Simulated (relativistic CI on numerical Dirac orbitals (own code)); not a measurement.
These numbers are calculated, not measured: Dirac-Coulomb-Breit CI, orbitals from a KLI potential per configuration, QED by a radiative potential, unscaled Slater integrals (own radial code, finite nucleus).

CI space (outside the closed core [Xe] 4f14 5d10 5f14): 6s2 6p6 6d5, 6s2 6p6 6d4 7s, 6s2 6p6 6d4 6f, 6s2 6p6 6d4 7p, 6s2 6p6 6d3 7s 7p, 6s2 6p6 6d4 6g, 6s2 6p5 6d6, 6s2 6p6 6d4 7d, 6s2 6p6 6d4 8s, 6s2 6p6 6d4 8p, 6s2 6p6 6d3 6f 7s, 6s2 6p6 6d4 7f, 6s2 6p6 6d4 5g, 6s2 6p6 6d4 9s, 6s2 6p6 6d4 8d, 6s2 6p6 6d4 9p, 6s2 6p5 6d5 7s, 6s 6p6 6d6, 6s2 6p6 6d3 7s2, 6s2 6p6 6d2 6f 7s2, 6s2 6p6 6d2 7s2 7p, 6s2 6p6 6d2 6g 7s2, 6s2 6p6 6d2 7s2 7d, 6s2 6p6 6d3 7p2, 6s2 6p6 6d2 7s 7p2, 6s2 6p6 6d2 6f 7p2, 6s2 6p6 6d2 7p3, 6s2 6p6 6d2 6g 7p2, 6s2 6p6 6d2 7p2 7d. Double excitations out of closed p, d and f shells are left out; levels of such configurations are missing from the list, as are those of other unlisted configurations, and high levels can miss mixing partners.

At this charge configurations can still be misplaced by up to about 7 % of their energy. Terms inside the open d or f shell come out 10 to 20 % too wide with unscaled integrals. Levels and lines within the n = 5 or 6 shells can be off by up to 10 % or somewhat more, and those that change n by about 2 %, since core polarisation is missing.

Outline of the computed level scheme of Rg VII. Lowest level of each configuration: 6s2 6p6 6d5 6S_5/2 at 0.0000 eV; 6s2 6p6 6d4 7s 6D_1/2 at 6.1496 eV.

LS names give the leading component of a level, which can be under half, so a name can repeat, a term be missing and a line seem to break the LS rules.

Time and hardware: the calculation behind this took 14 s (wall time) on one thread of Intel Xeon Platinum 8375C (Ice Lake). The host was shared, so the time is rough.
